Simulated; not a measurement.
Values are calculated unless marked as measured or tabulated.
Polarisability of neutral berkelium, [Rn] 5f9 7s2, at imaginary frequency. Level of theory: non-relativistic Kohn-Sham, LDA (Slater exchange, Perdew-Wang correlation), spin-polarised, spherical densities, point nucleus; open shells are filled with parallel spins first (spin-orbit coupling, left out, can overturn this in heavy ions); relativity is left out, which matters for an element this heavy (a radial shooting solver on a logarithmic mesh with Libxc functionals). Response by self-consistent Sternheimer equations with the Hartree and adiabatic LDA kernel.

w (hartree)  alpha1(iw) (bohr^3)
0.00266                    231.2
0.0143                     226.5
0.0360                     203.4
0.0697                     153.8
0.118                      97.11
0.186                      56.01
0.280                      32.46
0.413                      19.80
0.605                      12.67
0.892                      8.195
1.35                       5.083
2.12                       2.883
3.59                       1.413
6.94                      0.5303
17.5                      0.1184

Static values: alpha1 = 231.4 bohr^3 (34.29 angstrom^3; uncoupled 452.5). C6 = 4160, triple-dipole C9 = 692600 atomic units. One-pole (London) frequency 4 C6 / (3 alpha1^2) = 0.104 hartree, against 0.123 for minus the highest occupied eigenvalue. The dipole shielding factor is 0.999, as the force sum rule N/Z = 1.000 demands. Recommended static value: 125 bohr^3 (Schwerdtfeger and Nagle, 2023 table).

Time and hardware: the run behind this needed 2.7 s of wall time on one thread (processor not recorded).
